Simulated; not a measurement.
Values are calculated unless marked as measured or tabulated.
Kinetic energies: the exact non-interacting value of the Kohn-Sham orbitals and orbital-free approximations, in hartree. Species: Hg2+ [Xe] 4f14 5d10; Xe6+ [Kr] 4d10 5s2; Fr [Rn] 7s1; Ba [Xe] 6s2. Code: a radial shooting solver on a logarithmic mesh with Libxc functionals. Model: non-relativistic Kohn-Sham, exchange-only B88, spin-polarised, spherical densities, point nucleus. Every spin shell is full or empty, so the densities are truly spherical. Functionals are evaluated on that one density, not self-consistently.

| functional | Hg2+ | Xe6+ | Fr | Ba |
|---|---|---|---|---|
| exact | 18408.4 | 7224.05 | 22475.9 | 7883.56 |
| Thomas-Fermi | 17558 | 6848.9 | 21470 | 7477.2 |
| von Weizsacker | 6517.2 | 2932.6 | 7733.6 | 3157.2 |
| TF + vW | 24075 | 9781.5 | 29203 | 10634 |
| TF + vW/9 | 18282 | 7174.8 | 22329 | 7828.0 |
| TF + vW/5 | 18861 | 7435.4 | 23016 | 8108.7 |
| LC94 | 18411 | 7228.1 | 22485 | 7886.2 |
| revAPBEK | 18441 | 7244.1 | 22519 | 7903.1 |
| Perdew 92 | 18283 | 7175.4 | 22330 | 7828.7 |
| Thakkar | 18264 | 7180.1 | 22299 | 7832.8 |
| Pearson | 18253 | 7158.2 | 22297 | 7811.2 |
| LKT | 21337 | 8572.5 | 25943 | 9329.1 |
| PG1 | 20691 | 8282.2 | 25177 | 9016.3 |
| Ernzerhof | 18320 | 7194.1 | 22374 | 7848.4 |

Cost: 4 timed runs behind this took 0.3 to 0.46 s of wall time each, on one thread (processor not recorded).
